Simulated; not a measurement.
Computed with an electronic-structure code on PBE0-D4/def2-TZVP structures; ΔE is electronic, products minus reactants. CCSD(T)/CBS adds triple-zeta CCSD(T) − MP2 to the extrapolated MP2 energy (def2 sets, frozen cores). This one scheme is used for every species. Functionals use def2-TZVPP. HSE06 is defined as in plane-wave codes. One conformer a species, not always the lowest.

`FCO[SiH2]F` + `OBF` → `FBOCF` + `O[SiH2]F`  (substitution at a C–O bond)

`FCO[SiH2]F`:

Z-matrix (Å, degrees):
```
C
O 1 1.376
F 1 1.375 2 110.5
H 1 1.095 2 111.4 3 119.0
H 1 1.092 2 108.4 3 -118.0
Si 2 1.639 1 127.4 3 -54.4
F 6 1.596 2 109.3 1 -54.9
H 6 1.476 2 112.3 1 63.8
H 6 1.474 2 105.3 1 -171.9
```

`OBF`:

Cartesian coordinates in Å:
```
O 0.496 0.675 0.554
B -0.246 -0.327 0.051
F -0.348 -0.492 -1.266
H 0.914 1.218 -0.123
H -0.817 -1.074 0.784
```

`FBOCF`:

Z-matrix (Å, degrees):
```
C
F 1 1.365
O 1 1.386 2 109.2
H 1 1.091 2 108.2 3 117.5
H 1 1.095 2 107.8 3 -121.4
B 3 1.352 1 120.6 2 -93.2
F 6 1.318 3 117.2 1 177.0
H 6 1.196 3 122.5 1 -4.1
```

`O[SiH2]F`:

Z-matrix (Å, degrees):
```
Si
F 1 1.596
O 1 1.630 2 111.0
H 1 1.482 2 106.0 3 121.4
H 1 1.474 2 108.2 3 -116.3
H 3 0.958 1 119.1 2 71.8
```

| level | ΔE (kJ/mol) |
| --- | --- |
| HSE06-D4 | 4.2 |
| BHLYP-D4 | 5.8 |
| ωB97M-V | 4.5 |
| revPBE | 3.3 |
| CCSD/def2-SVP | 13.1 |
| SCS-MP2/def2-TZVPP | 3.6 |
| CCSD/def2-TZVPP | 3.6 |
| HF/CBS(def2) | 3.8 |

Question: What does CCSD(T)/CBS give? (Best estimate.)

Answer: the program gave: +3.5 kJ/mol. The listed levels differ from it by 0.7, 2.3, 1.0, -0.2, 9.6, 0.1, 0.1, 0.3 kJ/mol.

Question: What do rigid-rotor, harmonic-oscillator terms from PBE0-D4/def2-TZVP frequencies (298.15 K, 1 bar) make of the CCSD(T)/CBS value? (Estimate.)

Answer: The calculation gave: ΔZPE = -1.3 kJ/mol, ΔH = +2.2 kJ/mol, ΔS = -4 J/(mol·K), ΔG = +3.5 kJ/mol. Modes under 50 cm⁻¹ make the entropy rough.

Largest T1 diagnostic among the species: 0.013.

At CCSD(T), def2-SVP lies +9.6 kJ/mol from the extrapolated value and def2-TZVPP +0.0 kJ/mol. Leaving LDA and LC-ωPBE aside and taking each functional with its dispersion term where it has one, the values, not all of them listed here, spread over 3.8 kJ/mol, from B97M-V to BLYP-D4.

CCSD(T)/CBS has its own doubt, a few kJ/mol and more with outer-core shells, so smaller differences from it don't rank the levels.

Wall-clock times of runs on species here (5 to 9 atoms): BLYP-D4/def2-TZVPP single point (4 runs), 1.2 to 3.4 s each on 2 to 4 threads; HSE06-D4/def2-TZVPP single point (2 runs), 1.7 to 2.4 s each on 2 threads; CCSD(T)/def2-SVP single point (4 runs), 0.85 to 7.5 s each on 2 to 4 threads; B97M-V/def2-TZVPP single point (4 runs), 4.5 to 17 s each on 2 to 4 threads; PBE0-D4/def2-TZVP relaxation (4 runs), 12 to 43 s each on 2 to 4 threads; PBE0-D4/def2-TZVP vibrational analysis (4 runs), 33 s to 2.9 min each on 2 to 4 threads. They ran on Arm Neoverse N1 or Arm Neoverse V1 (where recorded). Some hosts were shared, and the program was a development build.
